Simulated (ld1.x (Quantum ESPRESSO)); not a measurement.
**Building the RRKJ potential for Au (revPBE, scalar-relativistic).**

ld1.x (Quantum ESPRESSO) 7.5 was run on this input:

```
&input
   title='Au', zed=79., rel=1, dft='REVPBE', iswitch=3,
   config='[Xe] 4f14 5d10 6s1 6p0',
   nld=3, rlderiv=3.85, eminld=-3.0, emaxld=5.0, deld=0.02
 /
 &inputp
   pseudotype=2, tm=.false., rho0=0.005, lloc=2,
   nlcc=.false.,
   file_pseudopw='Au.UPF', file_wfcaegen='ae.wfc', file_wfcncgen='nc.wfc', file_beta='beta', file_chi='chi'
 /
3
6S  1  0   1.00   0.00  1.85  1.85  0.0
6P  2  1   0.00   0.00  3.55  3.55  0.0
5D  3  2  10.00   0.00  2.05  2.05  0.0
 &test
   configts(1)='5d10 6s1 6p0'
 /
```

Command:

```bash
ld1.x < Au.in > Au.out
```

Resulting log (shortened: banner, matrices, multipoles, cross overlaps and the repeated all-electron block are left out):

```
[... start of the log left out ...]

     normalization and overlap integrals

     s(1S/1S) =  1.000000  <r> =   0.0169  <r2> =    0.0004  r(max) =   0.0104
     s(2S/2S) =  1.000000  <r> =   0.0711  <r2> =    0.0060  r(max) =   0.0604
     s(2P/2P) =  1.000000  <r> =   0.0642  <r2> =    0.0050  r(max) =   0.0501
     s(3S/3S) =  1.000000  <r> =   0.1838  <r2> =    0.0386  r(max) =   0.1704
     s(3P/3P) =  1.000000  <r> =   0.1851  <r2> =    0.0397  r(max) =   0.1683
     s(4S/4S) =  1.000000  <r> =   0.4070  <r2> =    0.1869  r(max) =   0.3841
     s(4P/4P) =  1.000000  <r> =   0.4335  <r2> =    0.2136  r(max) =   0.4038
     s(3D/3D) =  1.000000  <r> =   0.1677  <r2> =    0.0329  r(max) =   0.1378
     s(5S/5S) =  1.000000  <r> =   0.9272  <r2> =    0.9649  r(max) =   0.8441
     s(5P/5P) =  1.000000  <r> =   1.0734  <r2> =    1.3045  r(max) =   0.9565
     s(4D/4D) =  1.000000  <r> =   0.4583  <r2> =    0.2427  r(max) =   0.4088
     s(4F/4F) =  1.000000  <r> =   0.4987  <r2> =    0.3015  r(max) =   0.3746
     s(5D/5D) =  1.000000  <r> =   1.6178  <r2> =    3.1775  r(max) =   1.2129
     s(6S/6S) =  1.000000  <r> =   2.8733  <r2> =    9.5723  r(max) =   2.3234
     s(6P/6P) =  1.000000  <r> =   5.2957  <r2> =   34.2881  r(max) =   3.7361

     ------------------------ End of All-electron run ------------------------

     --------------------- Generating NC pseudopotential ---------------------

      Generating local pot.: lloc=2, matching radius rcloc =   2.0500
     Message from routine compute phi:
     negative determinant

      ld=   0.626210 f2ae  1.054619 faenor  0.143922
           0        1280        1279   100.03820345014880

 %%%%%%%%%%%%%%%%%%%%%%%%%%%%%%%%%%%%%%%%%%%%%%%%%%%%%%%%%%%%%%%%%%%%%%%%%%%%%%
     Error in routine compute_chi (1):
     n is too large
 %%%%%%%%%%%%%%%%%%%%%%%%%%%%%%%%%%%%%%%%%%%%%%%%%%%%%%%%%%%%%%%%%%%%%%%%%%%%%%

     stopping ...
```

The run stopped because the Bessel-function wave could not be built (negative determinant in compute_phi), and the routine for χ then failed on it.

The run took about 0.21 s on one core of a shared server CPU.
